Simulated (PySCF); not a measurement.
Calculated elemental compositions, with the atomic weights C 12.011, P 30.974, H 1.008, Si 28.085, S 32.060, N 14.007, Cl 35.450, F 18.998, O 15.999.

Problem. A compound of molar mass 122.09 g/mol holds 39.35 % carbon, 9.91 % hydrogen and 50.74 % phosphorus by mass. What is its formula?

Solution. Atoms of each element: C 4.00, H 12.00, P 2.00. So C4H12P2, 2 times the empirical formula C2H6P. One species with this formula is `CC(C)PCP`.

Problem. A compound of molar mass 166.39 g/mol holds 8.48 % hydrogen, 33.76 % silicon, 21.66 % carbon, 16.84 % nitrogen and 19.27 % sulfur by mass. What is its formula?

Solution. Per cent/100 × molar mass / atomic weight: H 14.00, Si 2.00, C 3.00, N 2.00, S 1.00. So C3H14N2SSi2. One species with this formula is `CC(C)[Si@@H](S)N[SiH2]N`.

Problem. A compound of molar mass 138.74 g/mol holds 7.99 % hydrogen, 25.55 % chlorine, 25.97 % carbon and 40.49 % silicon by mass. What is its formula?

Solution. Atoms of each element: H 11.00, Cl 1.00, C 3.00, Si 2.00. So C3H11ClSi2. One species with this formula is `CC(C)[SiH2][SiH2]Cl`.

Problem. A compound of molar mass 89.07 g/mol holds 4.53 % hydrogen, 15.73 % nitrogen, 21.33 % fluorine, 40.46 % carbon and 17.96 % oxygen by mass. What is its formula?

Solution. Dividing out the atomic weights: H 4.00, N 1.00, F 1.00, C 3.00, O 1.00. So C3H4FNO. One species with this formula is `C=C(F)C(N)=O`.

Time and hardware: 4 timed runs behind this (inputs of 10 to 22 atoms) needed 24 s to 3.1 min of wall time each, on one thread of Arm Neoverse V1 or Intel Xeon at 2.5 GHz (where recorded). Some hosts were shared with other jobs.
